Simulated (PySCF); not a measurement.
Compound: C6H7BF3NS.
Z-matrix (Å and degrees, PBE0-D3(BJ)/def2-SVP geometry), rows numbered from 1:
```
F 
C   1  1.3306
F   2  1.3324  1  107.64
F   2  1.3526  1  105.86  3   113.68
S   2  1.7963  1  113.75  3  -121.32
B   5  1.9011  2  101.80  1   -59.39
N   6  1.6115  5  110.73  2   -99.70
C   7  1.3408  6  118.14  5  -143.89
C   8  1.3863  7  121.89  6  -176.64
C   9  1.3931  8  118.87  7    -0.21
C  10  1.3920  9  118.76  8     0.05
C   7  1.3402  6  122.04  5    39.13
H   6  1.2159  5  111.39  2    18.96
H   6  1.2165  5  108.54  2   144.71
H   8  1.0913  7  115.35  6     3.62
H   9  1.0909  8  119.54  7  -179.71
H  10  1.0923  9  120.61  8  -179.73
H  11  1.0909 10  121.58  9  -179.93
H  12  1.0905  7  115.62  6    -3.80
```

The closed-shell ground state was solved at several levels (PySCF, density fitting, gas phase, non-relativistic).

```tsv
level	basis functions	HOMO (eV)	LUMO (eV)	gap (eV)	dipole (D)
KT2/pcSseg-2	537	-5.70	-3.18	2.52	8.17
PBE0/pcSseg-1	246	-6.82	-2.39	4.43	8.54
```

(1) Estimate the row for wB97X-D/def2-SVPD, a basis of 312 functions; the other rows only guide the guess.

(2) Over all these levels, which gives the widest orbital gap and which the narrowest?

(3) How far do the dipole and the HOMO energy spread over the levels?

Results:

(1) HOMO -8.67 eV, LUMO -0.68 eV, gap 7.99 eV, dipole 8.69 D.

(2) wB97X-D/def2-SVPD (range-separated hybrid) has the widest, 7.99 eV, and KT2/pcSseg-2 (GGA) the narrowest, 2.52 eV. Functional and basis both differ between the two, so the spread mixes both effects.

(3) The dipole runs from 8.17 to 8.69 D (mean 8.47 D) and the HOMO from -8.67 to -5.70 eV.

One conformer stands for the species.

Wall times with 19 atoms in the input: PBE0/pcSseg-1 NMR shielding, 51 s; TDDFT wB97X-D/def2-SVPD, 1.9 min; KT2/pcSseg-2 NMR shielding, 3.3 min. They ran on one thread of Arm Neoverse V2. This isn't a like-for-like benchmark. The hosts were shared with other jobs, which can slow a run.
